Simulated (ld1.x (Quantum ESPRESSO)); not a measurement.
# Th: TM pseudisation with LDA (PZ), fully relativistic reference atom.

ld1.x (Quantum ESPRESSO) 7.5 input, shortened:

```
&input
   title='Th', zed=90., rel=2, dft='PZ', iswitch=3,
   config='[Rn] 5f0 6d2 7s0.5 7p0', rel_dist='average'
 /
 &inputp
   pseudotype=2, tm=.true., lloc=0,
   nlcc=.false.
 /
4
6P  2  1   6.00   0.00  2.75  2.75  0.0
6D  3  2   2.00   0.00  3.80  3.80  0.0
5F  4  3   0.00   0.00  1.15  1.15  0.0
7S  1  0   0.50   0.00  3.15  3.15  0.0
 &test
   configts(1)='5f0 6p6 6d2 7s0.5 7p0'
 /
```

Open shells are filled in proportion to 2j + 1 (rel_dist='average').

All-electron outer shells of the reference configuration (LDA (PZ), scalar-relativistic, ld1.x):

```
shell  level (eV)  outermost node (bohr)  outermost maximum (bohr)
   5d     -100.46                   0.44                      0.84
   6s      -55.61                   0.81                      1.40
   6p      -32.86                   0.92                      1.67
   5f      -13.37                   0.46                      1.15
   7s      -12.47                   1.80                      3.32
   6d      -11.90                   1.12                      2.37
   7p       -8.00                   2.22                      4.21
```

(1) Does the potential have ghost states?

(2) Tests: 5f0 6p6 6d2 7s2 7p0; 5f0 6p6 6d2 7s1 7p0; 5f0 6p6 6d2 7s0 7p0; 5f0 6p6 6d0 7s0 7p0; 5f0 6p6 6d1 7s2 7p0; 5f0 6p6 6d2.5 7s1.5 7p0; 5f1 6p6 6d2 7s0 7p0. Which has the largest error in its energy relative to the reference configuration, and how large is it?

## Answers

(1) No extra level below or beside the all-electron valence levels (p1/2, p3/2, d3/2, d5/2, f5/2, f7/2, s tested).

(2) 5f1 6p6 6d2 7s0 7p0, with -200 meV (all-electron minus pseudo) on -4.26 eV.

Run time: the calculation behind this needed 3.1 s of wall time on one thread (processor not recorded).
